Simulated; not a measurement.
Values are calculated unless marked as measured or tabulated.
Bi2+, 81 electrons, occupied as [Hg] 6p1. Code: a radial shooting solver on a logarithmic mesh with Libxc functionals. Model: scalar-relativistic Kohn-Sham, exchange-only B88, spin-polarised, spherical densities, finite nucleus; open shells are filled with parallel spins first (spin-orbit coupling, left out, can overturn this in heavy ions); Fermi nuclear charge, rms radius 5.5211 fm.

Local quantities along the radius. ELF = 1/(1 + alpha^2) is the electron localisation function; alpha = (tau - tau_W)/tau_unif compares the Pauli kinetic energy density with that of the uniform gas (summed over spins); 4 pi r^2 rho is in e/bohr. tau is taken from the large components.

r (bohr)     ELF    alpha  4 pi r^2 rho
0.0006051  1.000  0.02004         6.284
0.0008201  1.000  0.02121         9.858
0.001111   0.999  0.02306         15.25
0.001506   0.999  0.02597         23.17
0.002041   0.999  0.03056         34.36
0.002767   0.999  0.03807         49.34
0.00372    0.997  0.05057         67.32
0.005041   0.995  0.07414         87.51
0.006832   0.985   0.1220         105.5
0.00926    0.950   0.2299         115.7
0.01255    0.807   0.4890         114.2
0.01701    0.490    1.020         105.6
0.02305    0.334    1.413         104.9
0.03124    0.500   0.9996         125.7
0.04234    0.722   0.6205         153.6
0.05738    0.679   0.6881         152.2
0.07714    0.393    1.244         127.4
0.1046     0.454    1.096         132.3
0.1417     0.709   0.6412         147.8
0.192      0.490    1.021         107.9
0.2603     0.338    1.398         85.52
0.3527     0.699   0.6568         100.3
0.478      0.592   0.8309         67.49
0.6479     0.314    1.477         33.36
0.878      0.608   0.8032         25.43
1.19       0.611   0.7987         15.96
1.613      0.410    1.201         7.068
2.168      0.393    1.244         2.879
2.939      0.439    1.131        0.9359
3.983      0.223    1.868        0.1846
5.397      0.022    6.673       0.01678
7.315      0.000    52.81     0.0005032

On this mesh the ELF has minima near r = 0.023, 0.090, 0.22, 0.65, 1.9 bohr, which separate the shells, and maxima near 0.049 (0.74), 0.14 (0.71), 0.41 (0.71), 1.0 (0.67), 2.9 (0.44).

The calculation behind this took 0.28 s (wall time) on one thread (processor not recorded).
